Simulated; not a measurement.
`[F][Zn][Cl]` + `CCO` → `CC[O][Zn][Cl]` + H–F at 700 K and 1 bar (ligand exchange at a Zn–F bond).

Gas-phase electronic energies from the program, PBE0-D4/def2-TZVP geometries. CCSD(T)/CBS is the MP2 limit (def2-TZVPP, def2-QZVPP) plus CCSD(T) − MP2 in def2-TZVPP, frozen cores. This one scheme is used for every species. Scalar relativity is left out up to krypton. Each species was taken in one conformer, which may not be the lowest.

```json
{"species": "`[F][Zn][Cl]`", "CCSD(T)/CBS energy (Eh)": "-2338.03728", "H − E (kJ/mol)": "45.0", "S (J/(mol·K))": "320.3"}
{"species": "`CCO`", "CCSD(T)/CBS energy (Eh)": "-154.88256", "H − E (kJ/mol)": "262.0", "S (J/(mol·K))": "346.5"}
{"species": "`CC[O][Zn][Cl]`", "CCSD(T)/CBS energy (Eh)": "-2392.51110", "H − E (kJ/mol)": "259.9", "S (J/(mol·K))": "473.2"}
{"species": "H–F", "CCSD(T)/CBS energy (Eh)": "-100.39570", "H − E (kJ/mol)": "45.2", "S (J/(mol·K))": "198.5"}
```

H − E and S are ideal-gas, rigid-rotor, harmonic terms from PBE0-D4/def2-TZVP, for one conformer and one mirror image of each species. 1 Eh = 2625.50 kJ/mol, R = 8.31446 J/(mol·K).

By hand: ΔE, ΔH, ΔS and ΔG.

ΔE = (-2392.51110) + (-100.39570) − (-2338.03728) − (-154.88256) = 0.01304 Eh = 34.2 kJ/mol. Δ(H − E) = 259.9 + 45.2 − 45.0 − 262.0 = -1.9, so ΔH = 32.3 kJ/mol. ΔS = 473.2 + 198.5 − 320.3 − 346.5 = 4.9 J/(mol·K). ΔG = 32.3 − 700 × (4.9)/1000 = 28.9 kJ/mol.

By hand: the equilibrium constant, and the temperature at which ΔG would vanish if ΔH and ΔS stayed fixed.

log₁₀ K = −ΔG/(RT ln 10) = -2.2. ΔG = 0 at ΔH/ΔS = 6592 K, far beyond where these terms or the molecules hold.

The number of gas molecules stays the same, so ΔS is small and ΔH decides. A doubt of 5 kJ/mol in ΔE shifts log₁₀ K by 0.4 here. Other conformers and mirror images would add mixing entropy, several J/(mol·K) or more a flexible species. Modes under 60 cm⁻¹, often nearly free rotors, make the harmonic entropy too high. These are equilibria of isolated gas molecules and say nothing of rates. Largest T1 diagnostic: 0.016 (customary marks: 0.02 for closed shells, 0.045 for open ones).

Wall times of runs on species here (2 to 10 atoms): CCSD(T)/def2-QZVPP single point, 0.75 s on 2 threads; PBE0-D4/def2-TZVPP single point (4 runs), 0.15 to 4.8 s each on 2 to 4 threads; PBE0-D4/def2-TZVP relaxation (4 runs), 0.76 to 59 s each on 2 to 4 threads; MP2/def2-QZVPP single point, 15 s on 2 threads; CCSD(T)/def2-TZVPP single point (2 runs), 0.25 to 30 s each on 2 threads; PBE0-D4/def2-TZVP vibrational analysis (4 runs), 1.2 s to 3.3 min each on 2 to 4 threads. The processor was Arm Neoverse V1 (where recorded). Some hosts were shared with other jobs. The program was a development build.
